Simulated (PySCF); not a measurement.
## Electron correlation in Th⁶²⁺ (thorium, charge +62)

Starting occupation: [Ar] 3d10. All numbers are calculated (PySCF 2.14, X2C-1e with screened-nucleus spin-orbit coupling, Gaussian nucleus, in an even-tempered Gaussian basis (15 s from 20 bohr⁻², ratio 2.8; 13 p from 26 bohr⁻², ratio 2.8; 8 d from 26 bohr⁻², ratio 2.8; 3 f from 95 bohr⁻², ratio 3)). Frozen: [Ne]; 18 electrons correlated; the 72 highest virtual spinors left out.

MP2 pair energies summed by pair of shells (mhartree):

```csv
pair,energy,share (%)
3d3/2-3d5/2,-183.74,27.2
3d5/2-3d5/2,-129.53,19.2
3d5/2-3p3/2,-66.61,9.9
3d3/2-3d3/2,-56.54,8.4
3d3/2-3p3/2,-45.71,6.8
3d5/2-3p1/2,-32.87,4.9
3d5/2-3s1/2,-29.48,4.4
3p1/2-3p3/2,-27.24,4.0
3p3/2-3p3/2,-25.84,3.8
3d3/2-3p1/2,-21.56,3.2
3d3/2-3s1/2,-20.14,3.0
3p3/2-3s1/2,-16.11,2.4
3p1/2-3s1/2,-9.09,1.3
3p1/2-3p1/2,-6.72,1.0
3s1/2-3s1/2,-4.67,0.7
```

Total MP2 correlation energy: -675.83 mhartree.

At this charge the one-electron X2C treatment keeps the bare 1/r₁₂, with no two-electron picture change or Breit term. The effect here is smaller than on the frozen 1s shell.
